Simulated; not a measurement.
An input meant for C₄H₆NiO₂⁻, that is trans-NiMe2(CO)2 with one electron more (charge -1, doublet; atoms displaced at random, 0.15 Å in each coordinate).

```yaml
crystal:
  periodic: [false, false, false]
  atoms:
    - {symbol: Ni, position_ang: [-0.030943, -0.231319, 0.166391]}
    - {symbol: C, position_ang: [1.127816, 0.090371, -0.118513]}
    - {symbol: H, position_ang: [1.528703, 0.571826, 0.416720]}
    - {symbol: H, position_ang: [1.719744, 0.034940, -0.893893]}
    - {symbol: H, position_ang: [1.616642, -0.485556, 0.281464]}
    - {symbol: C, position_ang: [-0.091054, 1.058386, 0.247015]}
    - {symbol: O, position_ang: [0.041364, 2.237503, -0.036622]}
    - {symbol: C, position_ang: [-1.363553, 0.077592, 0.154140]}
    - {symbol: H, position_ang: [-1.459508, -0.062363, 0.802501]}
    - {symbol: H, position_ang: [-1.491838, -0.740708, -0.371201]}
    - {symbol: H, position_ang: [-1.656919, 0.508730, -0.259640]}
    - {symbol: C, position_ang: [-0.067321, -1.231869, 0.156915]}
    - {symbol: O, position_ang: [0.054714, -1.621164, 0.117947]}
basis:
  gaussian: {orbitals: "6-31G*", final_grid: {core_spheres: 8, valence_spheres: 7, degree: 23}}
total_charge: -1
magnetization: {spin_polarized: true, initial_magnetization: 1}
hamiltonian: {xc: {name: CAM-B3LYP}, dispersion: d3bj}
scf: {lower_state_search: off}
output: {forces: true}
```

```sh
$ dft run in.yaml --threads 4 --pin off --events-out ev --progress --plain --max-ram 4787MiB
```

It prints (some lines left out):

```
Functional definition: CAM-B3LYP
1352 factors; integrals over basis functions are off by at most 6.1e-4 eV
361 factors; integrals over basis functions are off by at most 9.0e-6 eV
mean field evaluation 1: about -48972.2694 eV, gradient 9.3e1 eV
mean field evaluation 2: about -48944.3157 eV, gradient 1.2e2 eV
mean field evaluation 4: about -48998.1258 eV, gradient 3.0e1 eV
mean field evaluation 8: about -48999.9160 eV, gradient 1.5e0 eV
mean field evaluation 16: about -49000.9050 eV, gradient 3.6e-1 eV
a density is far from that of the atoms, so the factors are made again for it
1449 factors; integrals over basis functions are off by at most 6.2e-4 eV
363 factors; integrals over basis functions are off by at most 6.8e-6 eV
mean field evaluation 32: about -49000.9717 eV, gradient 2.7e-6 eV
mean field -49000.97167347 eV, -1800.7524949486 hartree, gradient 2.1e-6 eV, S^2 1.374225; 0 other end points of the search recorded, 0 dependent functions left out
reference -49000.97180584 eV, -1800.7524998128 hartree; 38, 37 occupied and 100, 101 virtual orbitals, 1449 factors
Total energy: -49001.25335889 eV, -1800.7628466969 hartree
Atom 0 at    -0.030943    -0.231319     0.166391 Å, force   -11.534142    73.405050    13.501587 eV/Å
Atom 1 at     1.127816     0.090371    -0.118513 Å, force    40.788354    14.650251   -26.146770 eV/Å
Atom 2 at     1.528703     0.571826     0.416720 Å, force    12.177257    14.249246    11.371175 eV/Å
Atom 3 at     1.719744     0.034940    -0.893893 Å, force     2.764662     1.288894    -5.882200 eV/Å
Atom 4 at     1.616642    -0.485556     0.281464 Å, force     8.820903   -12.731854     7.477898 eV/Å
Atom 5 at    -0.091054     1.058386     0.247015 Å, force    -2.063689    44.747567     2.685324 eV/Å
Atom 6 at     0.041364     2.237503    -0.036622 Å, force    -1.089310     1.552774    -0.478744 eV/Å
Atom 7 at    -1.363553     0.077592     0.154140 Å, force    -1.415722   -15.811484   -18.838199 eV/Å
Atom 8 at    -1.459508    -0.062363     0.802501 Å, force   -13.210519   -10.238909    54.642411 eV/Å
Atom 9 at    -1.491838    -0.740708    -0.371201 Å, force    -4.501113    -2.856664    -3.059254 eV/Å
Atom 10 at    -1.656919     0.508730    -0.259640 Å, force   -28.402704    38.868231   -33.700134 eV/Å
Atom 11 at    -0.067321    -1.231869     0.156915 Å, force  -508.888551  1492.913247   159.418729 eV/Å
Atom 12 at     0.054714    -1.621164     0.117947 Å, force   506.554575 -1640.036350  -160.991823 eV/Å
Dipole moment:     0.150490     0.050821    -0.017385 e Å
Checks for a lower state left out: stability, starts, cluster_reference, orbital_swaps, neighbouring_geometries, increment
```

In this input the geometry is squeezed to about two thirds of its size. The run converged. The result belongs to that input, not to the species as meant.

The 6-31G sets use Cartesian d functions. The highest occupied level of an anion often lies above zero with these methods, and sets without diffuse functions describe the outer electron poorly. The charge -1 doublet is spin-contaminated (final ⟨S²⟩ up to 1.37, 0.75 for a pure state).

The run behind this (13 atoms in its input) needed 17 s of wall time on 4 threads of Arm Neoverse N1. The host was shared, and the program was a development build.
